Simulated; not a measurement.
The numbers below are computed, except where a source is named.
Spin polarisation of the 7p3 shell in neutral moscovium. Start: [Rn] 5f14 6d10 7s2 7p(up 1.5, down 1.5); electrons of 7p are moved from spin down to spin up, other shells keep equal spins. Level of theory: scalar-relativistic Kohn-Sham, PBEsol, spin-polarised, spherical densities, finite nucleus; Fermi nuclear charge, rms radius of each element as measured or else 0.836 A^(1/3) + 0.57 fm (a radial shooting solver on a logarithmic mesh with Libxc functionals).

moment (Bohr magnetons),E - E(0) (eV),e(7p up) (eV),e(7p down) (eV),7s down minus up (eV),6d down minus up (eV),6p down minus up (eV)
0,0.000,-4.261,-4.261,0.000,0.000,0.000
0.75,-0.080,-4.456,-4.028,0.266,0.082,0.016
1.5,-0.322,-4.615,-3.751,0.535,0.165,0.033
2.25,-0.728,-4.738,-3.437,0.812,0.250,0.049
3,-1.297,-4.825,-3.042,1.095,0.339,0.066

At moment 3 the spin-polarisation energy is -1.297 eV and the 7p exchange splitting 1.782 eV, that is 0.594 eV per Bohr magneton; E = -I m^2/4 would give I = 0.577 eV.

Cost: 5 timed runs behind this took 0.3 to 0.31 s of wall time each (median 0.31 s), on one thread (processor not recorded).
